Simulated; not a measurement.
Reactions of `[SiH3]C1(Cl)C[SiH2]1`.

Gas-phase electronic energies from the program, PBE0-D4/def2-TZVP geometries. CCSD(T)/CBS is the MP2 limit (def2-TZVPP, def2-QZVPP) plus CCSD(T) − MP2 in def2-TZVPP, frozen cores. This one scheme is used for every species. Functionals use def2-TZVPP. B3LYP here is the variant with VWN-RPA as its local correlation; programs differ in this. Scalar relativity is left out up to krypton. One conformer a species, not always the lowest.

| reaction | CCSD(T)/CBS(def2) (kJ/mol) |
| --- | --- |
| `[SiH3]C1(Cl)C[SiH2]1` + `[F][Al]1[CH]=[CH]1` → `[F][Al]1[CH]=[C]1[SiH3]` + `ClC1C[SiH2]1` | -2 |
| `[SiH3]C1(Cl)C[SiH2]1` + `[SiH3]C#CS` → `[SiH3]C#CS[SiH3]` + `ClC1C[SiH2]1` | -50 |
| `[SiH3]C1(Cl)C[SiH2]1` → `C=C[SiH2][SiH2]Cl` | -185 |
| `[SiH3]C1(Cl)C[SiH2]1` → `[SiH3]/C=C\[SiH2]Cl` | ? |
| `[SiH3]C1(Cl)C[SiH2]1` + `O[CH2][ZnH]` → `[SiH3]O[CH2][ZnH]` + `ClC1C[SiH2]1` | ? |
| `[SiH3]C1(Cl)C[SiH2]1` → `ClC1C[SiH2]1` + `[SiH2]` | 247 |

**Question.** Fill in the missing values. (Best estimate.)

**Answer.** The program gave: `[SiH3]C1(Cl)C[SiH2]1` → `[SiH3]/C=C\[SiH2]Cl`: -180.3 kJ/mol; `[SiH3]C1(Cl)C[SiH2]1` + `O[CH2][ZnH]` → `[SiH3]O[CH2][ZnH]` + `ClC1C[SiH2]1`: -85.0 kJ/mol.

Largest T1 diagnostic: 0.014, for `O[CH2][ZnH]`.

Wall times of runs on species here (3 to 12 atoms): CCSD(T)/def2-QZVPP single point, 2.1 s on 2 threads; CCSD(T)/def2-TZVPP single point (9 runs), 0.35 s to 3.9 min each on 2 to 4 threads. They ran on various Arm Neoverse and Intel Xeon processors (where recorded). Some hosts were shared with other jobs. The program was a development build.
